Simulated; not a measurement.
Values are calculated unless marked as measured or tabulated.
Db2+, configuration [Rn] 5f14 6d2 7s1 (the NIST ground configuration).

Level of theory: scalar-relativistic Kohn-Sham, PBE, spin-polarised, spherical densities, finite nucleus; open shells are filled with parallel spins first (spin-orbit coupling, left out, can overturn this in heavy ions); Fermi nuclear charge, rms radius 5.96 fm (estimated from 0.836 A^(1/3) + 0.57 fm); hard spherical wall at 8 bohr (a radial shooting solver on a logarithmic mesh with Libxc functionals).

Energy parts (eV):
total: -1073418.78
kinetic: 1351023.46
electron-nucleus: -2796741.11
Hartree: 388703.63
exchange-correlation: -16404.75

Orbitals (lengths in bohr, moments of r in powers of bohr; <r^-3> diverges for s and p1/2; r(max) is where P^2 peaks):
orbital  occ.  eigenvalue (eV)    r(max)  <r^-3>   <1/r>
1s up       1        -161646.2  0.006214       -   159.7
1s down     1        -161646.2  0.006214       -   159.7
2s up       1        -31916.68   0.03880       -   37.73
2s down     1        -31916.63   0.03880       -   37.73
2p up       3        -25020.35   0.03476   85360   28.72
2p down     3        -25020.30   0.03476   85360   28.72
3s up       1        -8401.886    0.1112       -   13.66
3s down     1        -8401.873    0.1112       -   13.66
3p up       3        -6541.524    0.1176   21840   11.20
3p down     3        -6541.511    0.1176   21840   11.20
3d up       5        -5250.956   0.09689    2102   10.19
3d down     5        -5250.927   0.09689    2102   10.19
4s up       1        -2316.403    0.2463       -   5.990
4s down     1        -2316.364    0.2463       -   5.990
4p up       3        -1712.425    0.2703    6148   5.039
4p down     3        -1712.387    0.2703    6148   5.039
4d up       5        -1220.515    0.2727   552.6   4.531
4d down     5        -1220.471    0.2727   552.6   4.531
4f up       7        -739.5071    0.2316   128.8   4.187
4f down     7        -739.4669    0.2316   128.8   4.187
5s up       1        -568.2327    0.4962       -   2.803
5s down     1        -568.1473    0.4962       -   2.803
5p up       3        -371.5439    0.5605    1656   2.345
5p down     3        -371.4719    0.5605    1656   2.345
5d up       5        -198.7616    0.6209   127.3   1.982
5d down     5        -198.6840    0.6209   127.3   1.982
5f up       7         -41.0913    0.7219   17.97   1.463
5f down     7         -40.7999    0.7213   18.14   1.471
6s up       1        -101.4947     1.022       -   1.206
6s down     1        -100.9739     1.021       -   1.211
6p up       3         -54.7071     1.250   265.1  0.9196
6p down     3         -53.5775     1.244   272.4  0.9295
6d up       2         -19.4484     1.766   9.592  0.5850
6d down     0         -17.4544     1.734   10.10  0.5939
6f up       0          -4.1347     4.279  0.2928  0.2627
7s up       1         -21.4716     2.460       -  0.4606
7s down     0         -19.2843     2.465       -  0.4594
7p up       0         -13.1893     3.255   36.34  0.3485
7d up       0          -5.5853     4.801   2.644  0.2794

The highest occupied level is 6d up at -19.448 eV. The pressure on the wall is 0.0112 GPa. Spin moment in Bohr magnetons: 3. The density falls to 0.001 e/bohr^3 at r = 4.08 bohr.

Run time: the calculation behind this needed 0.38 s (wall time) on one thread (processor not recorded).
